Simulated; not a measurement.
Consider the formal exchange of groups at a B–Zn bond: `[F][Zn][BH][SiH3]` + `CCOCF` → `FCOB[SiH3]` + `C[CH2][Zn][F]`.

Program: an electronic-structure code. Geometries: PBE0-D4/def2-TZVP. ΔE: electronic, gas phase. CCSD(T)/CBS adds triple-zeta CCSD(T) − MP2 to the extrapolated MP2 energy (def2 sets, frozen cores). Functionals use def2-TZVPP. Scalar relativity is left out up to krypton. Each species was taken in one conformer, which may not be the lowest.

(1) Is it downhill or uphill in electronic energy at CCSD(T)/CBS, and by how much? (Best estimate.)

(2) What do these levels give: BLYP-D4, r2SCAN0-D4, ωB97M-V, BHLYP, RPA@PBE/def2-TZVPP, SCS-MP2/def2-TZVPP? (Estimate.)

(3) What do rigid-rotor, harmonic-oscillator terms from PBE0-D4/def2-TZVP frequencies (298.15 K, 1 bar) make of the CCSD(T)/CBS value? (Estimate.)

Largest T1 diagnostic among the species: 0.016.

Results:

(1) The calculation gave: Downhill: ΔE = -172.9 kJ/mol.

(2) The program gave: BLYP-D4 -170.4, r2SCAN0-D4 -169.8, ωB97M-V -171.0, BHLYP -167.5, RPA@PBE/def2-TZVPP -171.8, SCS-MP2/def2-TZVPP -178.0 kJ/mol.

(3) The calculation gave: ΔZPE = +0.4 kJ/mol, ΔH = -173.0 kJ/mol, ΔS = -3 J/(mol·K), ΔG = -172.0 kJ/mol. Modes under 50 cm⁻¹ make the entropy rough.

Leaving LDA and LC-ωPBE aside and taking each functional with its dispersion term where it has one, the values, not all of them listed here, spread over 9.0 kJ/mol, from B2PLYP to B97M-V. LDA lies −7.1 kJ/mol from PBE without D4. In def2-TZVPP, CCSD(T) changes the Hartree–Fock value by −14.0 kJ/mol (the triples alone add −2.4 kJ/mol) and MP2 changes it by −24.5 kJ/mol.

Wall times of runs on species here (8 to 12 atoms): BLYP-D4/def2-TZVPP single point (4 runs), 1.4 to 2.8 s each; r2SCAN0-D4/def2-TZVPP single point (4 runs), 2.8 to 7.5 s each; wB97M-V/def2-TZVPP single point (4 runs), 7.5 to 17 s each; CCSD(T)/def2-TZVPP single point (2 runs), 2.2 min each. They ran on 4 threads of various AMD EPYC and Arm Neoverse processors. The hosts were shared with other jobs. The program was a development build.
